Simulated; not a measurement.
Geometry optimisation, UKS PBE0/STO-3G.

Input:

```yaml
crystal:
  periodic: [false, false, false]
  atoms:
    - { symbol: C, position_ang: [1.7117, -2.028, 0.8829] }
    - { symbol: "N", position_ang: [2.0124, -0.9217, -0.0412] }
    - { symbol: C, position_ang: [1.0591, -0.0109, -0.4858] }
    - { symbol: "N", position_ang: [-0.0127, 0.1577, 0.01] }
    - { symbol: C, position_ang: [-0.852, 1.2018, -0.6702] }
    - { symbol: Si, position_ang: [-2.5414, 1.381, 0.133] }
    - { symbol: H, position_ang: [2.5912, -2.5252, 1.1727] }
    - { symbol: H, position_ang: [1.0165, -2.6723, 0.3858] }
    - { symbol: H, position_ang: [1.1985, -1.5704, 1.8198] }
    - { symbol: H, position_ang: [2.7768, -1.1306, -0.6543] }
    - { symbol: H, position_ang: [1.4648, 0.5982, -1.2897] }
    - { symbol: H, position_ang: [-0.9571, 0.9847, -1.7] }
    - { symbol: H, position_ang: [-0.3782, 2.1942, -0.5813] }
    - { symbol: H, position_ang: [-3.3564, 0.1215, 0.0199] }
    - { symbol: H, position_ang: [-3.3108, 2.4239, -0.5482] }
    - { symbol: H, position_ang: [-2.4453, 1.7735, 1.5908] }
magnetization:
  spin_polarized: true
basis:
  gaussian: { orbitals: STO-3G }
hamiltonian:
  xc: pbe0
relax:
  f_tol: 0.02
  max_steps: 40
```

Run as:

```bash
$ dft run input.yaml --threads 1 --pin off --max-ram 2048MiB --backend cpu --events-out ev --progress --plain --runs-dir out
```

Task: Where does it end, and by what steps?

Result: It converged. Limits of this set-up: minimal basis. After 25 steps the energy has fallen by 1.238 eV; H10 moved furthest, 1.18 Å. The start is strongly strained (largest force component 10 eV/Å).

```json
{"step": "0", "energy less start (eV)": "0.0000", "largest force component (eV/Å)": "10.376", "accepted": "yes"}
{"step": "1", "energy less start (eV)": "-1.0444", "largest force component (eV/Å)": "1.454", "accepted": "yes"}
{"step": "2", "energy less start (eV)": "-1.0704", "largest force component (eV/Å)": "1.392", "accepted": "yes"}
{"step": "3", "energy less start (eV)": "-1.0622", "largest force component (eV/Å)": "0.976", "accepted": "no"}
{"step": "4", "energy less start (eV)": "-1.1352", "largest force component (eV/Å)": "0.219", "accepted": "yes"}
{"step": "5", "energy less start (eV)": "-1.1406", "largest force component (eV/Å)": "0.157", "accepted": "yes"}
{"step": "6", "energy less start (eV)": "-1.1358", "largest force component (eV/Å)": "0.550", "accepted": "no"}
{"step": "7", "energy less start (eV)": "-1.1429", "largest force component (eV/Å)": "0.044", "accepted": "yes"}
{"step": "8", "energy less start (eV)": "-1.1417", "largest force component (eV/Å)": "0.121", "accepted": "no"}
{"step": "9", "energy less start (eV)": "-1.1435", "largest force component (eV/Å)": "0.021", "accepted": "yes"}
{"step": "10", "energy less start (eV)": "-1.1444", "largest force component (eV/Å)": "0.029", "accepted": "yes"}
{"step": "11", "energy less start (eV)": "-1.1453", "largest force component (eV/Å)": "0.045", "accepted": "yes"}
{"step": "12", "energy less start (eV)": "-1.1488", "largest force component (eV/Å)": "0.180", "accepted": "yes"}
{"step": "13", "energy less start (eV)": "-1.1524", "largest force component (eV/Å)": "0.477", "accepted": "yes"}
{"step": "14", "energy less start (eV)": "-1.1586", "largest force component (eV/Å)": "0.467", "accepted": "yes"}
{"step": "15", "energy less start (eV)": "-1.1728", "largest force component (eV/Å)": "0.508", "accepted": "yes"}
{"step": "16", "energy less start (eV)": "-1.1873", "largest force component (eV/Å)": "0.535", "accepted": "yes"}
{"step": "17", "energy less start (eV)": "-1.2029", "largest force component (eV/Å)": "0.486", "accepted": "yes"}
{"step": "18", "energy less start (eV)": "-1.2196", "largest force component (eV/Å)": "0.278", "accepted": "yes"}
{"step": "19", "energy less start (eV)": "-1.2291", "largest force component (eV/Å)": "0.170", "accepted": "yes"}
{"step": "20", "energy less start (eV)": "-1.2330", "largest force component (eV/Å)": "0.138", "accepted": "yes"}
{"step": "21", "energy less start (eV)": "-1.2267", "largest force component (eV/Å)": "0.349", "accepted": "no"}
{"step": "22", "energy less start (eV)": "-1.2374", "largest force component (eV/Å)": "0.051", "accepted": "yes"}
{"step": "23", "energy less start (eV)": "-1.2380", "largest force component (eV/Å)": "0.025", "accepted": "yes"}
{"step": "24", "energy less start (eV)": "-1.2383", "largest force component (eV/Å)": "0.026", "accepted": "yes"}
{"step": "25", "energy less start (eV)": "-1.2385", "largest force component (eV/Å)": "0.012", "accepted": "yes"}
```

```xyz
16
Properties=species:S:1:pos:R:3
C 1.752 -1.751 1.016
N 1.890 -1.148 -0.334
C 0.927 -0.150 -0.675
N 0.202 0.434 0.246
C -0.656 1.544 -0.307
Si -2.484 1.145 -0.055
H 2.618 -2.403 1.206
H 0.822 -2.339 1.137
H 1.737 -0.934 1.752
H 1.972 -1.874 -1.082
H 0.942 0.098 -1.755
H -0.450 1.755 -1.371
H -0.414 2.460 0.257
H -2.822 -0.072 -0.753
H -3.283 2.223 -0.587
H -2.776 0.989 1.349
```

Whether the end is a true minimum wasn't checked by a vibrational analysis.

The run took 120 s on 1 thread of Intel(R) Xeon(R) Platinum 8375C CPU @ 2.90GHz (Ice Lake) (shared host), peak memory 0.19 GiB.
